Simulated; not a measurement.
Reactions of CH8GaNSi, SMILES `C[SiH2][GaH][NH2]`.

Isolated molecules relaxed with PBE0-D4/def2-TZVP; ΔE leaves out vibrations. CCSD(T)/CBS is the MP2 limit (def2-TZVPP, def2-QZVPP) plus CCSD(T) − MP2 in def2-TZVPP, frozen cores. This one scheme is used for every species. Triplets are unrestricted, without spin–orbit coupling. Elements past krypton have def2 core potentials. For Ga, Sb outer-core shells are correlated without core-valence functions, which leaves a few kJ/mol of doubt a bond. Scalar relativity is left out up to krypton. Each species was taken in one conformer, which may not be the lowest.

Task: Order these by ΔE at CCSD(T)/CBS, lowest first. (An estimate is asked.)
A. `C[SiH2][GaH][NH2]` → `[NH2][GaH][CH2][SiH3]`
B. `C[SiH2][GaH][NH2]` → `[CH3][GaH][NH2]` + `[SiH2]`
C. `C[SiH2][GaH][NH2]` + `NC1(O)C=N1` → `CNC1(O)C=N1` + `[NH2][GaH][SiH3]`
D. `C[SiH2][GaH][NH2]` → `[CH2]` (triplet) + `[NH2][GaH][SiH3]`
E. `C[SiH2][GaH][NH2]` + `O[BH][SbH2]` → `[NH2][GaH][SiH2]O` + `C[BH][SbH2]`
F. `C[SiH2][GaH][NH2]` + CH₃SH → `[NH2][GaH][CH2]S` + `C[SiH3]`
G. `C[SiH2][GaH][NH2]` + `C[N]([ZnH])C=O` → `[NH2][GaH][SiH2]C=O` + `C[N](C)[ZnH]`
H. `C[SiH2][GaH][NH2]` + `BCN(B)C` → `[BH2][GaH][SiH2]C` + `BN(C)CN`

Result: A (+0.11 eV), F (+0.23 eV), E (+0.49 eV), C (+0.70 eV), H (+1.31 eV), G (+1.67 eV), B (+2.65 eV), D (+4.88 eV).

Largest T1 diagnostic: 0.017, for `C[N]([ZnH])C=O`.

Wall times of runs on species here (3 to 14 atoms): PBE0-D4/def2-TZVPP single point (20 runs), 0.25 to 6 s each; PBE0-D4/def2-TZVP vibrational analysis (15 runs), 0.9 s to 3.1 min each. They ran on 2 to 4 threads of various AMD EPYC, Arm Neoverse and Intel Xeon processors (where recorded). Some hosts were shared with other jobs. The program was a development build.
